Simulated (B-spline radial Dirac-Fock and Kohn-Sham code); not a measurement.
Ds³⁸⁺: eigenvalues, ΔSCF and the reference

System: darmstadtium as Ds³⁸⁺, 1s2 2s2 2p6 3s2 3p6 3d10 4s2 4p6 4d10 4f14 5s2 5p6 5d4 (predicted ground configuration).

The density-functional columns are spherical, spin-unpolarised Dirac-Kohn-Sham results without Breit or QED terms: −ε is minus the orbital energy of the initial state and ΔSCF the difference of two total energies. The reference in the last column comes from Dirac-Fock ΔSCF + Breit + QED. All numbers are from a B-spline atomic structure program, in eV; a selection of levels is shown. The Kohn-Sham columns are given as differences from the reference. For the 1s level of heavy atoms much of the gap between ΔSCF and the reference is the Breit and QED part, -1415.4 eV here; for other levels the error of the functional can be larger.

```tsv
level	LDA −ε − DF	LDA ΔSCF − DF	Dirac-Fock
K (1s)	+354.5	+1448.8	182991.5
L1 (2s)	-187.3	+45.3	38125.2
L2 (2p1/2)	-59.9	+251.1	37051.1
L3 (2p3/2)	-178.2	+32.2	27394.8
M1 (3s)	-156.5	-74.3	11186.3
M2 (3p1/2)	-118.4	-28.9	10683.3
M3 (3p3/2)	-130.0	-57.2	8336.0
M4 (3d3/2)	-101.9	-16.4	7572.8
M5 (3d5/2)	-108.1	-27.2	7165.4
N1 (4s)	-100.5	-57.6	4077.0
N2 (4p1/2)	-84.9	-41.3	3835.0
N3 (4p3/2)	-84.2	-45.9	3155.1
N4 (4d3/2)	-65.9	-26.5	2781.9
N5 (4d5/2)	-65.7	-27.6	2668.4
N6 (4f5/2)	-42.7	-1.7	2182.6
N7 (4f7/2)	-43.7	-3.3	2149.8
O1 (5s)	-35.2	-10.0	1874.1
O2 (5p1/2)	-23.1	+1.9	1758.0
O3 (5p3/2)	-24.8	-2.6	1536.1
O4,5 (5d)	-18.1	+3.2	1348.1
```

Values without a named source are computed, but for edge energies of neutral atoms, which are taken from tables.
